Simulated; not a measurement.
Reactions of C₃H₉B (`CBCC`).

Gas-phase electronic energies from the program, PBE0-D4/def2-TZVP geometries. CCSD(T)/CBS adds triple-zeta CCSD(T) − MP2 to the extrapolated MP2 energy (def2 sets, frozen cores). This one scheme is used for every species. Double bonds are as drawn, so ΔE can hold a change between cis and trans. Functionals use def2-TZVPP. No spin–orbit coupling; open shells (•) take unrestricted orbitals. Elements past krypton have def2 core potentials. For Br, I, Sn outer-core shells are correlated without core-valence functions, which leaves a few kJ/mol of doubt a bond. Scalar relativity is left out up to krypton. One conformer a species, not always the lowest. Close contacts that the SMILES don't draw, and that count in the energies: Br···B 2.47 Å in `CBCBr`.

| reaction | PBE0-D4 (kJ/mol) | MP2/CBS(def2) (kJ/mol) | CCSD/CBS(def2) (kJ/mol) | CCSD(T)/CBS(def2) (kJ/mol) |
| --- | --- | --- | --- | --- |
| `CBCC` + H₂S → `CCS` + `BC` | 54 | 50 | 52 | 52 |
| `CBCC` + H₂O → `CBCO` + CH₄ | 42 | 55 | 49 | 49 |
| `CBCC` + HBr → `CBCBr` + CH₄ | -11 | -17 | -9 | -13 |
| `CBCC` + `CNC` → `CCN(C)C` + `BC` | 60 | 53 | 56 | 54 |
| `CBCC` + H₂O → `CCBO` + CH₄ | -138 | -137 | -137 | -138 |
| `CBCC` + `CCS` → `CBSCC` + `CC` | -104 | -107 | -99 | -102 |
| `CBCC` + `BCCI` → `BCBCC` + `CCI` | -18 | -19 | -18 | -18 |
| `CBCC` + `O/C=C\F` → `CB/C(F)=C\O` + `CC` | -32 | -27 | -24 | -26 |
| `CBCC` + `[OH][SnH2][F]` → `C[O][SnH2][F]` + `CBC` | 49 | 54 | 49 | 50 |
| `CBCC` + `[CH3]`• → `C[B]CC`• + CH₄ | -21 | -19 | -10 | -13 |

Largest T1 diagnostic: 0.014, for `[OH][SnH2][F]`.

Wall times of runs on species here (2 to 16 atoms): PBE0-D4/def2-TZVPP single point (24 runs), 0.2 to 9 s each on 2 to 4 threads; PBE0-D4/def2-TZVP vibrational analysis (19 runs), 0.8 s to 4.9 min each on 2 to 4 threads, plus one NVIDIA H100 GPU for one of the runs. They ran on various AMD EPYC, Arm Neoverse and Intel Xeon processors (where recorded). Some hosts and some GPUs were shared with other jobs. The program was a development build.
